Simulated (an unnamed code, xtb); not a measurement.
## Relative energy of two isomers of C4H6BNS

We compare I, `Bc1[nH]ccc1S`, a singlet, with II, `Bn1ccc(S)c1`, a singlet. Both are isolated molecules in the gas phase, relaxed with B3LYP/def2-SVP; the shapes shown needn't be the lowest conformers.

I (Å):

```csv
atom,x (Å),y (Å),z (Å)
C,-0.9340,-0.2283,-0.2442
C,-2.2749,-1.0391,1.3980
C,-1.6127,0.0623,1.9387
C,-0.7758,0.5725,0.9216
B,-0.3143,-0.1690,-1.6104
N,-1.8731,-1.2023,0.1229
S,0.2608,1.9753,1.1481
H,0.4926,0.6832,-1.8961
H,-0.6214,-0.9852,-2.4497
H,-2.1935,-1.9267,-0.5076
H,-3.0039,-1.7032,1.8604
H,-1.7276,0.4449,2.9507
H,0.7828,1.9762,-0.0992
```

II (Å):

```tsv
atom	x (Å)	y (Å)	z (Å)
C	-2.0696	-0.1199	-0.4117
C	-2.0547	0.9018	0.4927
C	-0.8236	0.7902	1.2464
C	-0.1485	-0.2990	0.7589
B	-0.5574	-2.0249	-1.0347
N	-0.9038	-0.8789	-0.2705
S	-0.2628	1.8403	2.5545
H	0.4833	-2.5809	-0.8016
H	-1.3212	-2.3959	-1.8869
H	-2.8101	-0.3908	-1.1607
H	-2.8251	1.6598	0.6238
H	-1.3277	2.6717	2.5373
H	0.8088	-0.7268	1.0456
```

Energies in hartree; the thermal terms are from GFN2-xTB frequencies at re-optimised GFN2-xTB minima (ideal gas, soft modes damped towards free rotors, one conformer each, 298.15 K, 1 atm) and include the zero-point energy:

```
                              I           II
E, CCSD(T)/def2-SVP  −632.304167  −632.324473
    E, MP2/def2-SVP  −632.215147  −632.232708
  E, MP2/def2-TZVPP  −632.821710  −632.838985
  zero-point energy     0.090407     0.090485
       H(298 K) − E     0.098445     0.098565
       G(298 K) − E     0.059484     0.059343
```

**Question.** Correct the CCSD(T) difference for the basis set by the MP2 change, then work out ΔE, ΔE₀, ΔH and ΔG for I → II in kcal/mol (1 Eh = 627.51 kcal/mol) and the equilibrium ratio [II]/[I].

**Answer.** 1. Differences II − I: CCSD(T) −0.020306, MP2 in the small set −0.017561, MP2 in the large set −0.017275 Eh.
2. ΔE = −0.020306 + (−0.017275 − (−0.017561)) = −0.020020 Eh = −12.56 kcal/mol.
3. ΔE₀ = ΔE + ΔZPE = −0.020020 + (+0.000078) Eh = −12.51 kcal/mol.
4. ΔH = ΔE + (+0.000120) Eh = −12.49 kcal/mol.
5. ΔG = ΔE + (−0.000141) Eh = −12.65 kcal/mol, so ΔS = (ΔH − ΔG)/T = +2.3 J/(mol K).
6. kT = 0.9442 mEh, so K = [II]/[I] = exp(−ΔG/kT) = exp(+21.35) ≈ 1.9 × 10^9.

Structure II is favoured at this temperature. An error of 1 kcal/mol in ΔG would change K by a factor of 5.4. Mirror images and further conformers aren't counted.

As drawn, II has 1 B–N, 1 C–H in place of 1 C–B, 1 N–H.

Other levels gave ΔE = −17.1 (GFN2-xTB); −21.9 (HF/STO-3G, GFN2-xTB geometries); −8.1 (r2SCAN-D4/def2-SVP, GFN2-xTB geometries); −10.4 (B3LYP/def2-SVP); −14.9 (HF/def2-SVP); −11.0 (MP2/def2-SVP); −12.7 (CCSD(T)/def2-SVP) kcal/mol. The correlated steps freeze 11 core orbitals. Programs: unnamed code, xtb 6.7.1.

Wall time of the runs with 13 atoms in the input: unnamed code (10 runs), 0.18 to 14 s each. They ran on 2 threads of Intel Xeon 6975P-C (Granite Rapids). The times give a sense of scale. The hosts were shared, and the unnamed code was a development build.
